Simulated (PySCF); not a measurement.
Spectrum to structure. Level of theory: TDDFT CAM-B3LYP/def2-SVPD, vertical, gas phase, core orbitals frozen in the response (PySCF). Geometries: PBE0-D3(BJ)/def2-SVP, one conformer each.

```tsv
state	E (eV)	f
S1	7.29	0.0007
S2	7.66	0.0062
S3	8.04	0.0078
S4	8.10	0.0027
S5	8.26	0.016
S6	8.30	0.022
S7	8.33	0.0027
S8	8.62	0.063
S9	8.85	0.018
S10	8.90	0.022
```

Triplets computed (Tamm–Dancoff): 6.90, 7.43, 7.73, 7.93 eV.

Task: Which candidate is it?
A. `C=C(O[SiH3])C(F)(F)F`
B. `CC(=O)OC1CCCC1`
C. `FC(F)[C@H]1CCO[SiH2]O1`

Result: C. Its S1, at 7.29 eV, is the highest among the candidates; the nearest of the others has S1 at 6.76 eV. S1 is HOMO→LUMO+1 (90%). Löwdin shares by element: HOMO oxygen 39%, silicon 14%, hydrogen 12% or more (atoms not listed hold the other 35%); LUMO carbon 19% or more, silicon 14%, hydrogen 9% or more (atoms not listed hold the other 58%). At the same level the other candidates give, for their lowest levels:
- `C=C(O[SiH3])C(F)(F)F`: 6.76 eV (f 0.394); 6.91 eV (f 0.010); 7.63 eV (f 0.012); 7.67 eV (f 0.037); 7.98 eV (f 0.012); T1 4.06 eV; HOMO -9.05, LUMO 0.56 eV
- `CC(=O)OC1CCCC1`: 5.93 eV (f 0.001); 7.79 eV (f 0.018); 8.01 eV (f 0.175); 8.35 eV (f 0.003); 8.56 eV (f 0.000); T1 5.44 eV; HOMO -9.44, LUMO 1.28 eV

Without π bonds the low states are Rydberg-like; a valence basis with one diffuse set may place them up to an eV too high.

Time and hardware: 3 timed runs behind this (TDDFT CAM-B3LYP/def2-SVPD; inputs of 13 to 21 atoms) took 90 s to 11 min of wall time each, on one thread of Arm Neoverse V1 or Arm Neoverse V2 (where recorded). Some hosts were shared, so the times are rough.
